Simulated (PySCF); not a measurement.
Isomers of C2H8B2. Gas-phase values, no solvent. One relaxed conformer stands for each flexible species; it need not be the lowest. Strings in code marks are SMILES.

The four lowest singlet excitations (Tamm–Dancoff). Level of theory: PySCF with PBE-D3(BJ)/def2-TZVP // B3LYP-D3(BJ)/def2-TZVP. Excitations are Tamm–Dancoff values on a coarser integration grid. The basis has no diffuse functions, so Rydberg states are missing or too high.

```
state  energy (eV)  wavelength (nm)  oscillator strength
-----  -----------  ---------------  -------------------
S1            4.40              281                0.007
S2            4.94              251                0.003
S3            5.37              231                0.041
S4            5.66              219                0.000
```

### Question
Which member gives these states?
(A) `BBCC`
(B) `BCBC`
(C) `BB(C)C`

### Answer
A, `BBCC`
